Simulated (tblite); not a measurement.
Species: propyl lactate, C6H12O3.
Z-matrix (Å and degrees, GFN2-xTB geometry), rows numbered from 1:
```
C 
C   1  1.5228
C   2  1.5261  1  110.91
O   3  1.4313  2  111.66  1   175.25
C   4  1.3248  3  117.35  2    81.63
O   5  1.2064  4  125.54  3     0.68
C   5  1.5240  4  112.42  3   178.50
C   7  1.5366  5  108.28  4   -74.02
O   7  1.4003  5  109.39  4   163.70
H   1  1.0878  2  110.60  3   -60.96
H   1  1.0874  2  110.56  3    59.16
H   1  1.0867  2  110.26  3   179.08
H   2  1.0920  1  110.11  3   120.52
H   2  1.0914  1  109.96  3  -120.33
H   3  1.0948  2  110.13  1   -63.42
H   3  1.0919  2  110.92  1    58.51
H   7  1.0956  5  109.57  4    45.49
H   8  1.0860  7  110.05  5    62.44
H   8  1.0881  7  110.04  5   -58.26
H   8  1.0863  7  109.01  5  -177.36
H   9  0.9703  7  107.30  5    24.64
```

Calculated harmonic vibrations of the isolated species, GFN2-xTB (tblite), most abundant isotopes, no scaling. This tight-binding method is rough: wavenumbers can miss measured ones by several per cent, in bad cases by 10 to 20. One conformer, not necessarily the lowest.

Harmonic wavenumbers (cm⁻¹): 41.3, 59.5, 69.5, 75.3, 181.8, 195.7, 225.2, 239.8, 283.5, 302.6, 355.3, 378.2, 417.2, 543.7, 661.0, 712.6, 786.9, 855.7, 913.8, 924.1, 951.1, 1012.2, 1036.2, 1077.6, 1092.8, 1123.5, 1131.4, 1156.5, 1177.1, 1211.3, 1239.2, 1271.0, 1272.4, 1294.2, 1345.0, 1352.2, 1385.5, 1415.0, 1439.1, 1474.1, 1486.1, 1487.2, 1499.6, 1501.3, 1763.3, 2933.4, 2943.5, 2976.8, 2986.6, 2999.7, 3034.7, 3036.3, 3042.1, 3050.1, 3051.5, 3054.3, 3423.0.

A = 4060, B = 743.3, C = 684.8 MHz; mass 132.079 u (most abundant isotopes); point group C1, symmetry number 1.

Task: What is the zero-point energy?

Result: ½Σν̃ = 38475 cm⁻¹ = 460.26 kJ/mol.

Task: Give the ideal-gas entropy at 298.15 K and 1 bar in the rigid-rotor, harmonic-oscillator model (classical rotation).

Result: Translation 169.76, rotation 123.14, vibration 145.82: S = 438.7 J/(mol K).

Task: And Cp and H(298.15 K) − H(0)?

Result: Cp = 169.83 J/(mol K), of which vibrations give 136.57 (their classical limit is 57 R = 473.9); H(298.15 K) − H(0) = 31.77 kJ/mol without the zero-point energy, 21.85 from vibrations.

Task: How do the functions run with temperature in this model?

Result: 
| T (K) | S (J/(mol K)) | Cp (J/(mol K)) | H − H(0) (kJ/mol) | G − H(0) (kJ/mol) | ln q(vib) |
| --- | --- | --- | --- | --- | --- |
| 100 | 304.9 | 88.7 | 6.10 | -24.39 | 2.48 |
| 200 | 379.6 | 129.7 | 17.11 | -58.82 | 5.74 |
| 300 | 439.8 | 170.6 | 32.08 | -99.85 | 8.78 |
| 500 | 546.8 | 252.9 | 74.69 | -198.71 | 14.50 |
| 800 | 685.6 | 337.3 | 164.30 | -384.22 | 22.59 |
| 1000 | 765.1 | 374.4 | 235.65 | -529.45 | 27.61 |

q(vib) and H(0) count from the zero-point level.

Task: Blend soft modes into free rotors: weight 1/[1 + (100 cm⁻¹/ν̃)⁴] for the oscillator and the rest for a rotor with moment μB/(μ + B), μ = h/(8π²ν), B = 10⁻⁴⁴ kg m². What vibrational entropy results?

Result: 129.89 J/(mol K) in place of 145.82, which changes −T·S at 298.15 K by +4.75 kJ/mol.

Task: What must be added to the electronic energy to get the Gibbs energy at 298.15 K and 1 bar?

Result: ZPE + [H(298.15 K) − H(0)] − T·S = 460.26 + 31.77 − 130.81 = 361.22 kJ/mol.

Hindered rotation and anharmonicity are outside this model. Other conformers, if any are populated, would add a mixing term that is left out. The structure is chiral; the term R ln 2 for an equal mix with its mirror image is left out.

Timing: the GFN2-xTB harmonic vibrations run behind this (21 atoms in its input) took 0.73 s on one thread of Arm Neoverse V1. The host was shared with other jobs.
